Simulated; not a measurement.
Program: an electronic-structure code. Geometries: PBE0-D4/def2-TZVP. ΔE: electronic, gas phase. CCSD(T)/CBS adds triple-zeta CCSD(T) − MP2 to the extrapolated MP2 energy (def2 sets, frozen cores). DFT in def2-TZVPP. Each species was taken in one conformer, which may not be the lowest.

Reaction (isomerisation): `CCB1CC1` → `C=C(C)BC`

`CCB1CC1`:

Z-matrix (Å, degrees):
```
C
C 1 1.541
H 1 1.092 2 110.7
H 1 1.093 2 111.5 3 -119.8
H 1 1.093 2 111.4 3 119.8
B 2 1.547 1 107.4 3 -179.9
H 2 1.094 1 108.8 3 -58.8
H 2 1.094 1 108.9 3 58.7
C 6 1.528 2 149.2 1 81.8
C 6 1.527 2 149.5 1 -84.4
H 9 1.087 6 120.4 2 -66.1
H 9 1.087 6 120.2 2 82.2
H 10 1.087 6 120.3 2 -82.3
H 10 1.087 6 120.4 2 66.0
```

`C=C(C)BC`:

```xyz
14

C    -1.408    1.098    0.991
C    -0.558    0.223    0.437
C    -0.636   -1.241    0.761
B     0.504    0.784   -0.544
C     1.565   -0.080   -1.291
H    -1.348    2.155    0.754
H    -2.184    0.796    1.692
H    -0.801   -1.834   -0.144
H    -1.441   -1.464    1.465
H     0.303   -1.597    1.194
H     0.484    1.969   -0.746
H     2.564    0.359   -1.198
H     1.345   -0.036   -2.367
H     1.611   -1.132   -1.003
```

| level | ΔE (eV) |
| --- | --- |
| r2SCAN | -0.59 |
| HF/def2-QZVPP | -0.86 |

**Question.** What does CCSD(T)/CBS give? (Estimate.)

**Answer.** The calculation gave: -0.73 eV. The listed levels differ from it by 0.14, -0.13 eV.

Largest T1 diagnostic among the species: 0.010.

From PBE to PBE0 (25 % exact exchange), in def2-TZVPP and without D4, ΔE moves by +0.04 eV. In def2-TZVPP, CCSD(T) changes the Hartree–Fock value by +0.12 eV (the triples alone add −0.02 eV) and MP2 changes it by +0.20 eV.

CCSD(T)/CBS has its own doubt, a few kJ/mol and more with outer-core shells, so smaller differences from it don't rank the levels.

Wall times of runs on species here (14 atoms): PBE0-D4/def2-TZVPP single point (2 runs), 2.5 to 3 s each; MP2/def2-QZVPP single point (2 runs), 30 to 31 s each; PBE0-D4/def2-TZVP relaxation (2 runs), 25 to 55 s each; CCSD(T)/def2-TZVPP single point (2 runs), 3 to 3.5 min each. They ran on 4 threads of Arm Neoverse V1 or Arm Neoverse V2. The hosts were shared, so the times are rough. The program was a development build.
